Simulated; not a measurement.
## Energy profile

The step: C₂H₇BO ([CH3][CH2][BH][OH]) → BHO ([BH][O]) + C₂H₆ (CC); bonds formed: C2–H5; bonds broken: B1–C2, O4–H5 (atoms numbered as in the saddle structure below).

B1  (-0.566, 1.225, 0.633)
C2  (0.588, 0.124, -0.212)
C3  (-0.040, -1.260, -0.181)
O4  (-0.981, 2.149, -0.158)
H5  (-0.109, 1.197, -0.617)
H6  (-0.730, 0.855, 1.763)
H7  (1.038, 0.316, -1.201)
H8  (1.416, 0.249, 0.492)
H9  (-0.456, -1.483, 0.804)
H10  (0.692, -2.035, -0.415)
H11  (-0.852, -1.336, -0.907)
(Å)

Electronic energies by CCSD(T) at an estimated basis limit (MP2 extrapolated from triple and quadruple zeta, plus CCSD(T) − MP2 in triple zeta), on PBE0-D4/def2-TZVP structures; C$_{2}$H$_{7}$BO, singlet; no counterpoise correction. Basis: def2-TZVPP and def2-QZVPP; cores frozen in the correlated methods. Extrapolation: Hartree–Fock as exp(−7.88 √X), correlation as X^−2.97.

Give the profile in kJ/mol, counted from the start structure. (Judge from chemistry; the value comes from the calculation.)

Computed:
```
                                                                                                                                     point  kJ/mol
                                                                                                                           start structure     0.0
                                                                                                                                    saddle   260.4
                                                                                                                             end structure    37.8
separated: BHO (linked as [BH][O]; B1, O4, H6; singlet) + C$_{2}$H$_{6}$ (linked as [CH3][CH3]; C2, C3, H5, H7, H8, H9, H10, H11; singlet)    42.6
```

T1 diagnostic: at most 0.020.

For scale, one of the runs: CCSD(T)/def2-TZVPP, 222 basis functions, launched by `dft run in.yaml --threads 4 --pin off --events-out ev --progress --plain --max-ram 9574MiB`. Time: 44 s of wall clock on 4 CPU threads of an Arm Neoverse V2; the host was shared. Peak host memory: 3.7 GiB.
